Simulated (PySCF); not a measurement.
Predicted microwave data (PBE0/pcSseg-1 in PySCF (dipole) on a GFN2-xTB geometry, gas phase) for one isomer of C5H7FO2:

* Rotational constants: A = 4292, B = 1191, C = 938.0 MHz
* Dipole components: |μa| = 0.26 D, |μb| = 1.68 D, |μc| = 0.00 D
* Inertial defect: -3.20 u·Å²
* κ: -0.85

Question: Which structure is it? (One computed conformer of each.)
A. `[CH2:1]=[CH:2][O:3]/[C:4](=[CH:5]/[F:6])[O:7][CH3:8]` with C1–C2–O3–C4 180°, C2–O3–C4–C5 180°, O3–C4–O7–C8 180°
B. `[O:1]=[C:2]1[CH2:3][C@H:4]([CH2:5][CH2:6][F:7])[O:8]1` with C3–C4–C5–C6 78°, C4–C5–C6–F7 -65°
C. `[O:1]=[C:2]1[O:3][CH2:4][CH2:5][CH2:6][C@@H:7]1[F:8]` with O1–C2–O3–C4 172°, C2–O3–C4–C5 -49°, O3–C4–C5–C6 63°, C4–C5–C6–C7 -21°
D. `[F:1][CH2:2][O:3][C:4]1=[CH:5][CH2:6][CH2:7][O:8]1` with F1–C2–O3–C4 -178°, C2–O3–C4–C5 -176°
E. `[CH3:1][C:2](=[C:3]=[O:4])[O:5][C@H:6]([CH3:7])[F:8]` with C1–C2–O5–C6 166°, C2–O5–C6–C7 -175°

Answer: A. It is C=CO/C(=C/F)OC, an asymmetric top, point group Cs. The candidates at the same level (rigid rotor, commonest isotopes):

```json
{"SMILES": "CC(=C=O)O[C@H](C)F", "A (MHz)": "3095", "B (MHz)": "1529", "C (MHz)": "1088", "μa (D)": "0.68", "μb (D)": "2.27", "μc (D)": "1.13", "Δ (u·Å²)": "-29.49", "point group": "C1", "rotor": "asymmetric top"}
{"SMILES": "O=C1C[C@H](CCF)O1", "A (MHz)": "5346", "B (MHz)": "1131", "C (MHz)": "998.8", "μa (D)": "4.17", "μb (D)": "1.05", "μc (D)": "1.16", "Δ (u·Å²)": "-35.43", "point group": "C1", "rotor": "near-prolate asymmetric top"}
{"SMILES": "O=C1OCCC[C@@H]1F", "A (MHz)": "2732", "B (MHz)": "2210", "C (MHz)": "1691", "μa (D)": "4.52", "μb (D)": "0.35", "μc (D)": "0.82", "Δ (u·Å²)": "-114.73", "point group": "C1", "rotor": "asymmetric top"}
{"SMILES": "FCOC1=CCCO1", "A (MHz)": "6645", "B (MHz)": "1116", "C (MHz)": "973.1", "μa (D)": "2.57", "μb (D)": "1.65", "μc (D)": "0.16", "Δ (u·Å²)": "-9.75", "point group": "near Cs", "rotor": "near-prolate asymmetric top"}
{"SMILES": "C=CO/C(=C/F)OC", "A (MHz)": "4292", "B (MHz)": "1191", "C (MHz)": "938.0", "μa (D)": "0.26", "μb (D)": "1.68", "μc (D)": "0.00", "Δ (u·Å²)": "-3.20", "point group": "Cs", "rotor": "asymmetric top"}
```

`FCOC1=CCCO1` has A 55 % too high; `O=C1OCCC[C@@H]1F` has B 86 % too high; `O=C1C[C@H](CCF)O1` has A 25 % too high; `CC(=C=O)O[C@H](C)F` has B 28 % too high. In the right answer the mirror of this Cs structure is the ab plane, so μc vanishes by symmetry. No structure here is proved a minimum.

Cost: 5 timed runs behind this (PBE0/pcSseg-1 NMR shielding; inputs of 15 atoms) took 20 to 49 s of wall time each (median 27 s), on one thread of Arm Neoverse N1 or Arm Neoverse V1 (where recorded). Some hosts were shared with other jobs.
